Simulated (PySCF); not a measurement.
C₂H₆BBrO. Atoms are numbered in the order given.

```xyz
11

B     -0.5381    -0.3340     0.1589
H     -1.3355    -1.2208     0.3489
Br     0.8086    -0.0088     1.4855
O     -0.5507     0.4310    -0.9301
C     -1.4905     0.2557    -1.9795
C     -0.8012    -0.2441    -3.2265
H     -2.2844    -0.4400    -1.6578
H     -1.9556     1.2379    -2.1585
H     -0.3646    -1.2409    -3.0629
H     -1.5203    -0.3146    -4.0562
H      0.0065     0.4404    -3.5242
```

Geometry optimised at PBE0-D3(BJ)/def2-SVP. This is a generated structure with no PubChem entry under its InChIKey; it may be hypothetical. One conformer was computed; it need not be the lowest.

All values below come from B3LYP/def2-TZVP (PySCF).

Atomic charges (e):

| atom | Löwdin | IAO | meta-Löwdin |
|---|---|---|---|
| B1 | ? | 0.17 | 0.18 |
| H2 | ? | -0.02 | -0.01 |
| Br3 | 0.48 | -0.06 | -0.10 |
| O4 | 0.37 | -0.37 | -0.34 |
| C5 | ? | -0.02 | 0.03 |
| C6 | -0.30 | -0.41 | -0.33 |
| H7 | 0.13 | 0.13 | 0.10 |
| H8 | 0.13 | 0.15 | 0.11 |
| H9 | ? | 0.14 | 0.11 |
| H10 | ? | 0.15 | 0.12 |
| H11 | ? | 0.15 | 0.12 |

Some entries are withheld; supply them. (An estimate is asked for; the answer gives what the named calculation found.)


- B1, Löwdin: -0.94
- H2, Löwdin: 0.05
- C5, Löwdin: -0.29
- H9, Löwdin: 0.12
- H10, Löwdin: 0.13
- H11, Löwdin: 0.13

Give the Mayer and Wiberg (Löwdin basis) orders of the bonds. (Estimate from the structure and the level; the computed values follow.)


```tsv
bond	Mayer	Wiberg
B1–H2	0.97	0.91
B1–Br3	1.26	2.08
B1–O4	1.40	2.00
O4–C5	0.88	1.32
C5–C6	0.99	1.33
C5–H7	0.96	0.86
C5–H8	0.96	0.87
C6–H9	0.97	0.90
C6–H10	0.96	0.90
C6–H11	0.97	0.90
```
